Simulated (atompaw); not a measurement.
**What one change does to a pseudopotential (neptunium (Np), PAW (atompaw))**

atompaw 4.2.0.5 input, output lines left out:

```
Np 93
GGA-PBESOL scalarrelativistic loggrid 2001 logderivrange -2 5 176
7 7 6 5 0 0
7 0 1.5
7 1 0
6 2 1.5
5 3 4
0 0 0
c
c
c
c
c
c
v
c
c
c
c
c
v
c
c
c
v
c
v
3
3.00 2.90 2.30 2.05
y
3.5
n
y
1.45
n
y
3.75
n
y
0.05
n
custom polynom2 7 10 vanderbiltortho gaussian
4 -0.5 troulliermartins
3.00
3.00
3.00
3.00
3.00
3.00
3.00
3.00
```

Change: all radii scaled by about 1.21 (s 3.64, p 3.64, d 3.64, f 3.64 bohr); local potential troulliermartins scheme with l = 4 at -0.5 Ry, radius 2.80 bohr; augmentation gaussian compensation charge, radius 3.52 bohr; PAW radius 3.64 bohr; waves and projectors: custom polynom2 7 10 vanderbiltortho; core correction smooth core density matched at 2.48 bohr.

Cutoffs: the cutoffs (Ry, on a coarse ladder) from which the occupation-weighted sum of valence levels, in a spherical-Bessel basis at the reference potential, stays within 10 and 1 mRy of its value at 400 Ry; they do not see the model core or the augmentation charge, which bear on the density cutoff.

What does the change do?

The potential gets softer (18 Ry and 40 Ry → 10 Ry and 25 Ry); both files keep a bound ghost (p, s). A larger radius leaves more room for a smooth pseudo-wave, so fewer plane waves are needed.

| quantity | base | changed |
| --- | --- | --- |
| cutoff, loose | 18 Ry | 10 Ry |
| cutoff, tight | 40 Ry | 25 Ry |
| loose cutoff by channel (10 mRy a level) | s 8 Ry, d 10 Ry, f 12 Ry | s 6 Ry, d 8 Ry, f 6 Ry |
| bound ghosts | s, p | s, p |
| lowest overlap eigenvalue by channel | s 0.34, p 0.66, d 0.78, f 1.00 | s 0.65, p 0.88, d 0.93, f 1.00 |

 A true bound ghost makes a file unfit for plane-wave use even where its test errors are small: the radial tests pick states by their node count and pass the ghost by. The cutoffs see the waves, projectors and local potential, not the compensation charge or the core.

Cost: two timed runs behind this needed 10 s of wall time each, on one thread (processor not recorded).
